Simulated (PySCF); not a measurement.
Cost against size for one kind of job: PySCF 2.14.0, PBE0-D3(BJ)/def2-SVP geometry optimisation, gas phase; work: geometry optimisation from a GFN2-xTB start shaken at random. Hardware: one thread, Arm Neoverse V2 (aarch64), shared host. Other jobs ran on the host; a repeat could differ by tens of per cent or more. Peak memory is the resident size of the whole Python process, interpreter and libraries included.

```
                                                   species (SMILES)  atoms  electrons  basis functions  SCF cycles  gradient evaluations  wall time  peak memory
                                                      C#[C][GaH][F]      6         54               84          71                    10       18 s     0.35 GiB
                                                   FB(F)[SiH2][TeH]      8         92              101          86                    13       48 s     0.43 GiB
                                                          Brc1cpco1      8         78              116          58                     8       41 s     0.49 GiB
                                                          CC(=S)CCI     13        100              135         120                    15    2.2 min     0.65 GiB
                                                         COc1ocpc1C     15         68              151          68                    10          ?            ?
                                       CC[N](C)[Zr]([Cl])([Cl])[Cl]     16        124              181         253                    33     16 min     0.84 GiB
CS[c-]12->[Zr+]345([Cl])([Cl])([Cl])<-[cH]([cH]->3[cH]->41)[cH]->52     18        150              222         262                    34     28 min      1.4 GiB
```

Task: Estimate the withheld figures.

Result: `COc1ocpc1C`: 86 s, 0.60 GiB.

Task: With all rows, how does the wall time grow with the number of basis functions N?

Result: A straight line through log(time) against log(N) has slope 4.7 between N = 84 and 222, and the rows scatter about it by a factor of about 1.8 (standard error of the fit). This is a fit to these rows, whose iteration counts differ, not the method's formal scaling.

Task: Which species took longest, and how many times the shortest run?

Result: `CS[c-]12->[Zr+]345([Cl])([Cl])([Cl])<-[cH]([cH]->3[cH]->41)[cH]->52`, at 28 min: about 93 times the shortest (18 s).
